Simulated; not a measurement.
The mean radii <r> (bohr) of the occupied orbitals of an atom or ion are listed with their occupations. Method: scalar-relativistic Kohn-Sham, BLYP, spin-polarised, spherical densities, finite nucleus; Fermi nuclear charge, rms radius of each element as measured or else 0.836 A^(1/3) + 0.57 fm; computed with a radial shooting solver on a logarithmic mesh with Libxc functionals.

orbital  occ.      <r>
1s          2  0.01220
2s          2  0.05115
2p          6  0.04872
3s          2   0.1314
3p          6   0.1369
3d         10   0.1248
4s          2   0.2683
4p          6   0.2858
4d         10   0.2860

Name the element and its charge. Open shells, if any, are filled with parallel spins first.

Answer. Z = 99, einsteinium, charge +53: Es53+ in [Kr] 4d10. The 1s radius gives Z: for a bare nucleus <r> = (2 gamma + 1)/(2Z) with gamma = sqrt(1 - (Z/c)^2), 0.01203 bohr for Z = 99, and screening makes it slightly larger (0.01220 here). The occupations add up to 46, and the charge is Z minus that.

The calculation behind this took 0.27 s of wall time on one thread (processor not recorded).
